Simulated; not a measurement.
## Molecular dynamics of BF2HO

Input file:

```yaml
crystal:
  periodic: [false, false, false]
  atoms:
    - { symbol: B, position_ang: [-0.015922, -0.026516, 0.009977] }
    - { symbol: O, position_ang: [-0.056879, -0.115402, 1.346627] }
    - { symbol: H, position_ang: [-0.848979, -0.179738, 1.861019] }
    - { symbol: F, position_ang: [1.158599, 0.060775, -0.637813] }
    - { symbol: F, position_ang: [-1.146318, -0.020519, -0.74271] }
basis:
  gaussian: { orbitals: "6-31G" }
hamiltonian:
  xc: hf
md:
  timestep: 0.5
  n_steps: 100
  ensemble: nvt_nose_hoover
  temperature: 200.0
  initial_velocities: maxwell_boltzmann
  seed: 467103
  nose_hoover: { tau: 50.0, chain_length: 5 }
```

Run as:

```bash
$ dft run input.yaml --threads 1 --pin off --max-ram 2048MiB --backend cpu --events-out ev --progress --plain --runs-dir out
```

It starts from a relaxed structure.

Output, in part (one step line in 2, the closing report, with atoms numbered from 0):

```
md step     0: t =     0.00 fs  T =   200.0 K  F+E_penalty+E_count = -8138.59636799 eV  E_kin = 0.077556 eV  conserved = -8138.51881199 eV  (25 SCF iters)
md step     2: t =     1.00 fs  T =   193.1 K  F+E_penalty+E_count = -8138.59363199 eV  E_kin = 0.074863 eV  conserved = -8138.51876962 eV  (23 SCF iters)
md step     4: t =     2.00 fs  T =   177.8 K  F+E_penalty+E_count = -8138.58765921 eV  E_kin = 0.068946 eV  conserved = -8138.51871576 eV  (23 SCF iters)
md step     6: t =     3.00 fs  T =   161.8 K  F+E_penalty+E_count = -8138.58145736 eV  E_kin = 0.062738 eV  conserved = -8138.51872965 eV  (23 SCF iters)
md step     8: t =     4.00 fs  T =   143.6 K  F+E_penalty+E_count = -8138.57441014 eV  E_kin = 0.055678 eV  conserved = -8138.51875872 eV  (22 SCF iters)
md step    10: t =     5.00 fs  T =   119.9 K  F+E_penalty+E_count = -8138.56514591 eV  E_kin = 0.046483 eV  conserved = -8138.51871583 eV  (22 SCF iters)
md step    12: t =     6.00 fs  T =    96.8 K  F+E_penalty+E_count = -8138.55609774 eV  E_kin = 0.037528 eV  conserved = -8138.51865673 eV  (18 SCF iters)
md step    14: t =     7.00 fs  T =    82.2 K  F+E_penalty+E_count = -8138.55044340 eV  E_kin = 0.031889 eV  conserved = -8138.51868398 eV  (18 SCF iters)
md step    16: t =     8.00 fs  T =    72.9 K  F+E_penalty+E_count = -8138.54682951 eV  E_kin = 0.028278 eV  conserved = -8138.51873157 eV  (22 SCF iters)
md step    18: t =     9.00 fs  T =    62.5 K  F+E_penalty+E_count = -8138.54271449 eV  E_kin = 0.024246 eV  conserved = -8138.51870745 eV  (23 SCF iters)
md step    20: t =    10.00 fs  T =    53.9 K  F+E_penalty+E_count = -8138.53927043 eV  E_kin = 0.020902 eV  conserved = -8138.51866972 eV  (20 SCF iters)
md step    22: t =    11.00 fs  T =    51.9 K  F+E_penalty+E_count = -8138.53846163 eV  E_kin = 0.020133 eV  conserved = -8138.51869823 eV  (20 SCF iters)
md step    24: t =    12.00 fs  T =    52.6 K  F+E_penalty+E_count = -8138.53870352 eV  E_kin = 0.020404 eV  conserved = -8138.51875010 eV  (22 SCF iters)
md step    26: t =    13.00 fs  T =    49.1 K  F+E_penalty+E_count = -8138.53722417 eV  E_kin = 0.019036 eV  conserved = -8138.51873027 eV  (23 SCF iters)
md step    28: t =    14.00 fs  T =    44.1 K  F+E_penalty+E_count = -8138.53512080 eV  E_kin = 0.017085 eV  conserved = -8138.51867228 eV  (20 SCF iters)
md step    30: t =    15.00 fs  T =    45.2 K  F+E_penalty+E_count = -8138.53546058 eV  E_kin = 0.017510 eV  conserved = -8138.51868723 eV  (20 SCF iters)
md step    32: t =    16.00 fs  T =    50.7 K  F+E_penalty+E_count = -8138.53753973 eV  E_kin = 0.019665 eV  conserved = -8138.51873337 eV  (23 SCF iters)
md step    34: t =    17.00 fs  T =    54.9 K  F+E_penalty+E_count = -8138.53898252 eV  E_kin = 0.021279 eV  conserved = -8138.51870864 eV  (23 SCF iters)
md step    36: t =    18.00 fs  T =    60.9 K  F+E_penalty+E_count = -8138.54108072 eV  E_kin = 0.023602 eV  conserved = -8138.51865881 eV  (19 SCF iters)
md step    38: t =    19.00 fs  T =    75.3 K  F+E_penalty+E_count = -8138.54648857 eV  E_kin = 0.029209 eV  conserved = -8138.51868023 eV  (23 SCF iters)
md step    40: t =    20.00 fs  T =    95.2 K  F+E_penalty+E_count = -8138.55396294 eV  E_kin = 0.036912 eV  conserved = -8138.51874799 eV  (23 SCF iters)
md step    42: t =    21.00 fs  T =   111.0 K  F+E_penalty+E_count = -8138.55973631 eV  E_kin = 0.043060 eV  conserved = -8138.51875373 eV  (23 SCF iters)
md step    44: t =    22.00 fs  T =   121.6 K  F+E_penalty+E_count = -8138.56335369 eV  E_kin = 0.047173 eV  conserved = -8138.51870529 eV  (22 SCF iters)
md step    46: t =    23.00 fs  T =   132.7 K  F+E_penalty+E_count = -8138.56715128 eV  E_kin = 0.051459 eV  conserved = -8138.51872379 eV  (22 SCF iters)
md step    48: t =    24.00 fs  T =   141.5 K  F+E_penalty+E_count = -8138.57006471 eV  E_kin = 0.054882 eV  conserved = -8138.51878169 eV  (22 SCF iters)
md step    50: t =    25.00 fs  T =   140.5 K  F+E_penalty+E_count = -8138.56902571 eV  E_kin = 0.054470 eV  conserved = -8138.51875741 eV  (22 SCF iters)
md step    52: t =    26.00 fs  T =   132.5 K  F+E_penalty+E_count = -8138.56526703 eV  E_kin = 0.051380 eV  conserved = -8138.51868816 eV  (22 SCF iters)
md step    54: t =    27.00 fs  T =   127.0 K  F+E_penalty+E_count = -8138.56254484 eV  E_kin = 0.049246 eV  conserved = -8138.51868552 eV  (22 SCF iters)
md step    56: t =    28.00 fs  T =   124.7 K  F+E_penalty+E_count = -8138.56110122 eV  E_kin = 0.048345 eV  conserved = -8138.51873266 eV  (22 SCF iters)
md step    58: t =    29.00 fs  T =   119.6 K  F+E_penalty+E_count = -8138.55854172 eV  E_kin = 0.046395 eV  conserved = -8138.51871641 eV  (22 SCF iters)
md step    60: t =    30.00 fs  T =   114.3 K  F+E_penalty+E_count = -8138.55582453 eV  E_kin = 0.044328 eV  conserved = -8138.51865101 eV  (19 SCF iters)
md step    62: t =    31.00 fs  T =   117.1 K  F+E_penalty+E_count = -8138.55633086 eV  E_kin = 0.045411 eV  conserved = -8138.51867221 eV  (19 SCF iters)
md step    64: t =    32.00 fs  T =   125.2 K  F+E_penalty+E_count = -8138.55890590 eV  E_kin = 0.048564 eV  conserved = -8138.51874582 eV  (23 SCF iters)
md step    66: t =    33.00 fs  T =   128.8 K  F+E_penalty+E_count = -8138.55956140 eV  E_kin = 0.049933 eV  conserved = -8138.51873822 eV  (22 SCF iters)
md step    68: t =    34.00 fs  T =   128.0 K  F+E_penalty+E_count = -8138.55847062 eV  E_kin = 0.049627 eV  conserved = -8138.51868639 eV  (23 SCF iters)
md step    70: t =    35.00 fs  T =   129.5 K  F+E_penalty+E_count = -8138.55830155 eV  E_kin = 0.050200 eV  conserved = -8138.51870012 eV  (22 SCF iters)
md step    72: t =    36.00 fs  T =   131.3 K  F+E_penalty+E_count = -8138.55827068 eV  E_kin = 0.050901 eV  conserved = -8138.51875753 eV  (27 SCF iters)
md step    74: t =    37.00 fs  T =   125.6 K  F+E_penalty+E_count = -8138.55527041 eV  E_kin = 0.048717 eV  conserved = -8138.51874230 eV  (23 SCF iters)
md step    76: t =    38.00 fs  T =   114.6 K  F+E_penalty+E_count = -8138.55012885 eV  E_kin = 0.044423 eV  conserved = -8138.51866216 eV  (23 SCF iters)
md step    78: t =    39.00 fs  T =   108.7 K  F+E_penalty+E_count = -8138.54710709 eV  E_kin = 0.042140 eV  conserved = -8138.51865520 eV  (20 SCF iters)
md step    80: t =    40.00 fs  T =   109.5 K  F+E_penalty+E_count = -8138.54673112 eV  E_kin = 0.042449 eV  conserved = -8138.51870899 eV  (23 SCF iters)
md step    82: t =    41.00 fs  T =   110.3 K  F+E_penalty+E_count = -8138.54627691 eV  E_kin = 0.042778 eV  conserved = -8138.51869618 eV  (22 SCF iters)
md step    84: t =    42.00 fs  T =   112.7 K  F+E_penalty+E_count = -8138.54634467 eV  E_kin = 0.043701 eV  conserved = -8138.51864103 eV  (18 SCF iters)
md step    86: t =    43.00 fs  T =   123.9 K  F+E_penalty+E_count = -8138.54981566 eV  E_kin = 0.048028 eV  conserved = -8138.51865581 eV  (22 SCF iters)
md step    88: t =    44.00 fs  T =   141.6 K  F+E_penalty+E_count = -8138.55576598 eV  E_kin = 0.054906 eV  conserved = -8138.51873552 eV  (23 SCF iters)
md step    90: t =    45.00 fs  T =   154.6 K  F+E_penalty+E_count = -8138.55970044 eV  E_kin = 0.059969 eV  conserved = -8138.51875845 eV  (23 SCF iters)
md step    92: t =    46.00 fs  T =   159.2 K  F+E_penalty+E_count = -8138.56017492 eV  E_kin = 0.061742 eV  conserved = -8138.51869938 eV  (22 SCF iters)
md step    94: t =    47.00 fs  T =   162.2 K  F+E_penalty+E_count = -8138.56003436 eV  E_kin = 0.062891 eV  conserved = -8138.51869620 eV  (23 SCF iters)
md step    96: t =    48.00 fs  T =   163.5 K  F+E_penalty+E_count = -8138.55930113 eV  E_kin = 0.063418 eV  conserved = -8138.51876220 eV  (22 SCF iters)
md step    98: t =    49.00 fs  T =   154.6 K  F+E_penalty+E_count = -8138.55449027 eV  E_kin = 0.059938 eV  conserved = -8138.51874970 eV  (23 SCF iters)
md step   100: t =    50.00 fs  T =   136.6 K  F+E_penalty+E_count = -8138.54620974 eV  E_kin = 0.052966 eV  conserved = -8138.51866127 eV  (28 SCF iters)
Total energy: -8138.54620974 eV, -299.0860567033 hartree
Atom 0 at    -0.013920    -0.015488    -0.005809 Å, force    -0.814882    -0.254491    -0.356954 eV/Å
Atom 1 at    -0.036686    -0.121446     1.321079 Å, force    -0.716083     0.220414     0.873026 eV/Å
Atom 2 at    -0.829713    -0.080046     1.852612 Å, force     0.417760    -0.155477    -0.241430 eV/Å
Atom 3 at     1.177468     0.059842    -0.605877 Å, force     0.046275     0.059763    -0.629760 eV/Å
Atom 4 at    -1.184353    -0.026061    -0.743703 Å, force     1.066929     0.129790     0.355118 eV/Å
Dipole moment:    -0.396336     0.029451     0.405745 e Å
```

All steps were run. The conserved energy stayed within 0.036 meV per atom of its start (net change 0.03 meV per atom), so the integration is sound. The mean temperature of the second half is 35 % below the set value. A run of 0.05 ps of so small a system gives no equilibrium averages. Limits of this set-up: no polarisation functions.

The same pairs are bonded in the first frame and the last. Pairs count as bonded within 1.25 times the sum of covalent radii (0.12 Å more for H–H).

Last frame:

```xyz
5
Properties=species:S:1:pos:R:3
B -0.014 -0.015 -0.006
O -0.037 -0.121 1.321
H -0.830 -0.080 1.853
F 1.177 0.060 -0.606
F -1.184 -0.026 -0.744
```

Time of the run: 28 s on 1 thread of Arm Neoverse V1, on a shared host, peak memory 0.074 GiB.
